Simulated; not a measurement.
Species: the plutonium ion Pu88+. Configuration: [He] 2s2 2p2.

Calculated with a radial shooting solver on a logarithmic mesh with Libxc functionals: Dirac Kohn-Sham, PBE, spin-unpolarised, spherical densities, point nucleus; open shells fill j = l - 1/2 first.

Energy parts (hartree):
| part | energy |
|---|---|
| total | -15136.9104 |
| kinetic | 21170.7098 |
| electron-nucleus | -36695.6771 |
| Hartree | 521.0465 |
| exchange-correlation | -132.9896 |

Orbitals (lengths in bohr, moments of r in powers of bohr; r(90%) holds 90 % of the orbital's charge):
orbital	occ.	eigenvalue (hartree)	<r>	r(90%)	<1/r>	<r^2>	small-component weight
1s1/2	2	-4907.173	0.01317	0.0244	128.3	0.0002444	1.35e-01
2s1/2	2	-1218.374	0.05313	0.0840	33.57	0.003407	3.35e-02
2p1/2	2	-1200.831	0.04269	0.0722	33.33	0.002308	3.33e-02
2p3/2	0	-1032.433	0.05253	0.0849	24.15	0.003345	2.84e-02

The highest occupied level is 2p1/2 at -32676 eV. The density falls to 0.001 e/bohr^3 at r = 0.23 bohr. Summed over all electrons, <r^2> = 0.01192 bohr^2, which gives a Langevin (diamagnetic) susceptibility term of -0.00944 x 10^-6 cm^3/mol.

Timing: the run behind this took 0.05 s of wall time on one thread (processor not recorded).
